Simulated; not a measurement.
`C#[C][Hf]([OH])([F])[F]` + `C[Se]CO` → `C[Se][Hf]([OH])([F])[F]` + `C#CCO`  (formal exchange of groups at the Hf–C bond)

Calculated with an electronic-structure code (gas phase, PBE0-D4/def2-TZVP geometries, no zero-point term in ΔE). CCSD(T)/CBS adds triple-zeta CCSD(T) − MP2 to the extrapolated MP2 energy (def2 sets, frozen cores). This one scheme is used for every species. Functionals use def2-TZVPP. B3LYP here is the variant with VWN-RPA as its local correlation; programs differ in this. def2 core potentials past Kr. For Hf, Se outer-core shells are correlated without core-valence functions, which leaves a few kJ/mol of doubt a bond. Scalar relativity is left out up to krypton. Each species was taken in one conformer, which may not be the lowest.

`C#[C][Hf]([OH])([F])[F]`:

```xyz
8

C     1.901   -1.641   -0.207
C     1.049   -0.776   -0.208
Hf   -0.459    0.803   -0.246
O    -1.792    0.386    1.040
F    -1.214    0.895   -1.991
F     0.375    2.464    0.165
H     2.650   -2.401   -0.205
H    -2.511    0.270    1.653
```

`C[Se]CO`:

Cartesian coordinates in Å:
```
C 0.928 -0.395 -1.273
Se -0.766 -1.000 -0.539
C -0.980 0.453 0.752
O 0.000 0.485 1.744
H 0.780 0.495 -1.883
H 1.618 -0.189 -0.457
H 1.320 -1.201 -1.890
H -1.992 0.325 1.152
H -0.926 1.402 0.219
H 0.017 -0.375 2.176
```

`C[Se][Hf]([OH])([F])[F]`:

```xyz
10

C    -1.317    1.485    0.665
Se    0.496    1.549   -0.117
Hf    0.648   -1.004   -0.354
O     2.354   -1.400   -1.089
F     0.378   -1.779    1.368
F    -0.789   -1.597   -1.459
H    -1.548    2.501    0.978
H    -2.041    1.164   -0.082
H    -1.344    0.832    1.535
H     3.164   -1.751   -1.445
```

`C#CCO`:

```xyz
8

C     0.618   -0.976   -1.473
C     0.172   -0.518   -0.457
C    -0.383    0.079    0.752
O     0.129    1.364    1.028
H     1.021   -1.391   -2.366
H    -1.478    0.092    0.671
H    -0.132   -0.543    1.616
H     0.053    1.893    0.229
```

Q: Is it downhill or uphill in electronic energy at CCSD(T)/CBS, and by how much? (Estimate.)

A: the program gave: Downhill: ΔE = -15.1 kcal/mol.

Q: What do these levels give: r2SCAN-D4, PBE0-D4, PBE, PBE0, B3LYP, MP2/def2-TZVPP, CCSD/def2-TZVPP, CCSD(T)/def2-TZVPP, HF/def2-QZVPP, SCS-MP2/def2-QZVPP, MP2/CBS(def2), CCSD/CBS(def2)? (An estimate is asked.)

A: the program gave: r2SCAN-D4 -15.8, PBE0-D4 -16.9, PBE -15.7, PBE0 -16.9, B3LYP -15.5, MP2/def2-TZVPP -14.9, CCSD/def2-TZVPP -14.6, CCSD(T)/def2-TZVPP -14.2, HF/def2-QZVPP -16.5, SCS-MP2/def2-QZVPP -14.5, MP2/CBS(def2) -15.8, CCSD/CBS(def2) -15.5 kcal/mol.

Largest T1 diagnostic among the species: 0.016.

From PBE to PBE0 (25 % exact exchange), in def2-TZVPP and without D4, ΔE moves by −1.2 kcal/mol. In def2-TZVPP, CCSD(T) changes the Hartree–Fock value by +2.3 kcal/mol (the triples alone add +0.4 kcal/mol) and MP2 changes it by +1.6 kcal/mol.

Wall-clock times of runs on species here (8 to 10 atoms): PBE0-D4/def2-TZVPP single point (4 runs), 1.2 to 2.8 s each on 2 to 4 threads, plus one NVIDIA H100 GPU for one of the runs; r2SCAN-D4/def2-TZVPP single point (4 runs), 2.1 to 4.8 s each on 2 to 4 threads, plus one NVIDIA H100 GPU for one of the runs; CCSD(T)/def2-QZVPP single point, 6 s on one NVIDIA H100 GPU, with 2 threads; PBE0-D4/def2-TZVP relaxation (4 runs), 11 to 66 s each on 2 to 4 threads, plus one NVIDIA H100 GPU for one of the runs; PBE0-D4/def2-TZVP vibrational analysis (2 runs), 42 s to 1.8 min each on 4 threads; CCSD(T)/def2-TZVPP single point (4 runs), 8.5 s to 4.4 min each on 2 to 4 threads, plus one NVIDIA H100 GPU for one of the runs. They ran on various AMD EPYC and Arm Neoverse processors. The hosts and some GPUs were shared with other jobs. The program was a development build.
